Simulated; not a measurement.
Reactions of CH6OSeSn (`C[O][SnH2][SeH]`).

Isolated molecules relaxed with PBE0-D4/def2-TZVP; ΔE leaves out vibrations. CCSD(T)/CBS adds triple-zeta CCSD(T) − MP2 to the extrapolated MP2 energy (def2 sets, frozen cores). This one scheme is used for every species, atoms too. Functionals use def2-TZVPP. No spin–orbit coupling; open shells (•) take unrestricted orbitals. Spin–orbit coupling would lower the free atoms: a little for C, O; clearly for Se; strongly for Sn. def2 core potentials past Kr. For Br, Se, Sn outer-core shells are correlated without core-valence functions, so the limit isn't a true one: a few kJ/mol of doubt a bond, and 10 to 20 or more in all where bonds break to atoms. Scalar relativity is left out up to krypton. Each species was taken in one conformer, which may not be the lowest.

| reaction | CCSD/CBS(def2) (eV) | PBE-D4 (eV) | B2PLYP (eV) | CCSD(T)/CBS(def2) (eV) |
| --- | --- | --- | --- | --- |
| `C[O][SnH2][SeH]` + H₂O → `[OH][SnH2][SeH]` + CH₃OH | 0.02 | -0.01 | -0.04 | 0.04 |
| `C[O][SnH2][SeH]` + H₂O → `C[O][SnH2][OH]` + H₂Se | 0.69 | 0.71 | 0.61 | 0.70 |
| `C[O][SnH2][SeH]` + `Cl[BH][ZnH]` → `[Cl][SnH2][SeH]` + `CO[BH][ZnH]` | -1.22 | -1.23 | -1.26 | -1.20 |
| `C[O][SnH2][SeH]` + HBr → `C[O][SnH2][Br]` + H₂Se | -0.30 | -0.25 | -0.30 | -0.28 |
| `C[O][SnH2][SeH]` + `C1C[SiH2]1` → `[SeH]C1C[SiH2]1` + `C[O][SnH3]` | 1.39 | 1.33 | 1.34 | 1.37 |
| `C[O][SnH2][SeH]` + `OC1CC1` → `OC1([SeH])CC1` + `C[O][SnH3]` | 1.33 | 1.21 | 1.26 | 1.30 |
| `C[O][SnH2][SeH]` → C• + 6 H• + O• + Se• + Sn• | 31.63 | 32.19 | 31.31 | 32.16 |

Largest T1 diagnostic: 0.016, for `CO[BH][ZnH]`.

Wall times of runs on species here (2 to 11 atoms): PBE-D4/def2-TZVPP single point (16 runs), 0.25 to 5.5 s each; PBE0-D4/def2-TZVP vibrational analysis (13 runs), 0.8 s to 7.6 min each. They ran on 2 to 4 threads of various AMD EPYC, Arm Neoverse and Intel Xeon processors (where recorded). Some hosts were shared, and the program was a development build.
